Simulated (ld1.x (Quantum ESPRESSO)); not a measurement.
# Np, RRKJ: configuration errors across variants

```
Element                 : neptunium
Generator               : ld1.x (Quantum ESPRESSO) 7.5
Type                    : norm-conserving RRKJ (Kleinman–Bylander form)
Functional              : PBEsol
Relativity              : scalar-relativistic
Frozen core             : [Xe] 4f14 5d10
Valence charge          : 15
Reference configuration : 5f4 6s2 6p6 6d1 7s0 7p0 (charge +2)
Partial waves           : 6p (bound): rc 2.35 bohr; 6d (bound): rc 3.00 bohr; 5f (bound): rc 1.50 bohr; 6s (bound): rc 2.45 bohr
Local potential         : the s channel
Core correction         : a·sin(br)/r model core inside 0.95 bohr
rho0                    : 0.001
```

All-electron excitation energies from the reference (eV): (1) 5f4 6s2 6p6 6d1 7s2 7p0 -19.092; (2) 5f4 6s2 6p6 6d1 7s1 7p0 -12.236; (3) 5f4 6s2 6p6 6d0 7s0 7p0 18.316; (4) 5f4 6s2 6p6 6d1 7s0 7p1 -8.074; (5) 5f3 6s2 6p6 6d2 7s1 7p0 -8.520; (6) 5f5 6s2 6p6 6d0 7s1 7p0 -13.774; (7) 5f4 6s1 6p6 6d1 7s2 7p0 35.983.

Tests that are not counted but printed errors over 1 eV. “core correction none”: 5f4 6s2 6p6 6d1 7s2 7p0 (pseudo-atom not self-consistent, printed error -1580 eV).

Errors AE − PS in meV (a dash: test not solved or not reliable):

```csv
change,(1),(2),(3),(4),(5),(6),(7),bound ghosts
base,+4230,+2702,-7.6,+189,+3496,+2102,+6783,none
core correction none,–,+2739,-6.2,+189,+3595,+2144,+6855,none
core correction a·sin(br)/r model core inside 0.78 bohr,+4229,+2701,-7.6,+189,+3495,+2101,+6782,none
core correction a·sin(br)/r model core inside 0.92 bohr,+4230,+2702,-7.6,+189,+3495,+2102,+6783,none
core correction a·sin(br)/r model core inside 1.08 bohr,+4232,+2703,-7.6,+189,+3497,+2104,+6784,none
core correction a·sin(br)/r model core inside 1.28 bohr,+4239,+2705,-7.4,+189,+3504,+2111,+6787,none
core correction a·sin(br)/r model core inside 1.42 bohr,+4246,+2708,-7.1,+189,+3513,+2118,+6790,none
core correction a·sin(br)/r model core inside 1.66 bohr,+4270,+2718,-6.9,+189,+3542,+2130,+6809,none
core correction a·sin(br)/r model core inside 1.82 bohr,+4290,+2726,-7.1,+189,+3564,+2136,+6827,none
```

Give the same row for: core correction a·sin(br)/r model core inside 0.66 bohr.

+4228, +2701, -7.6, +189, +3495, +2101, +6782; bound ghosts: none.

Cost: 10 timed runs behind this took 2.6 to 7.3 s of wall time each (median 2.7 s), on one thread (processor not recorded).
